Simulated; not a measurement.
Pa76+, 15 electrons, occupied as [Ne] 3s2 3p3.

Method: scalar-relativistic Kohn-Sham, PBE, spin-unpolarised, spherical densities, finite nucleus; Fermi nuclear charge, rms radius 5.6995 fm; computed with a radial shooting solver on a logarithmic mesh with Libxc functionals.

Energy parts (Ry):
total: -39302.4606
kinetic: 48078.2310
electron-nucleus: -90066.1576
Hartree: 3106.8821
exchange-correlation: -421.4161

Orbitals (lengths in bohr, moments of r in powers of bohr; <r^-3> diverges for s and p1/2; r(90%) holds 90 % of the orbital's charge):
orbital,occ.,eigenvalue (Ry),r(90%),<1/r>,<r^-3>
1s,2,-8814.219,0.0257,120.2,-
2s,2,-2042.061,0.0899,28.63,-
2p,6,-1788.416,0.0872,24.06,46400
3s,2,-819.0371,0.205,11.36,-
3p,3,-745.9008,0.210,10.06,13320

The highest occupied level is 3p at -10148.5 eV. Summed over all electrons, <r^2> = 0.1442 bohr^2, which gives a Langevin (diamagnetic) susceptibility term of -0.114 x 10^-6 cm^3/mol. For comparison, the ionisation energy in NIST's Atomic Spectra Database is 9950 eV (theoretical). In exact Kohn-Sham theory the highest level is minus the ionisation energy, but local and semilocal functionals leave it too shallow, through self-interaction and a potential that decays too fast; potentials with the right tail come closer.

Beside tabulated values, note that spin-unpolarised runs miss the spin-polarisation part of the exchange energy of open shells, and scalar-relativistic runs lack spin-orbit coupling.

The calculation behind this took 0.06 s of wall time on one thread (processor not recorded).
